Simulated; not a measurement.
Reaction (ligand exchange at the Si–S bond): `C#CS[SiH3]` + `NC(N)(F)F` → `NC(F)(F)N[SiH3]` + `C#CS`

Calculated with an electronic-structure code (gas phase, PBE0-D4/def2-TZVP geometries, no zero-point term in ΔE). CCSD(T)/CBS is the MP2 limit (def2-TZVPP, def2-QZVPP) plus CCSD(T) − MP2 in def2-TZVPP, frozen cores. This one scheme is used for every species. One conformer a species, not always the lowest.

| species | CCSD(T)/CBS(def2) energy (Eh) |
| --- | --- |
| `C#CS[SiH3]` | -765.30294 |
| `NC(N)(F)F` | -349.46459 |
| `NC(F)(F)N[SiH3]` | -639.76162 |
| `C#CS` | -475.00020 |

Question: Work out ΔE.

Answer: ΔE = (-639.76162) + (-475.00020) − (-765.30294) − (-349.46459) = 0.00571 Eh = +15.0 kJ/mol.

Largest T1 diagnostic among the species: 0.013.

Wall time of a run on species here: CCSD(T)/def2-QZVPP single point, 2.2 min. It ran on 2 threads (processor not recorded). Development build of the program.
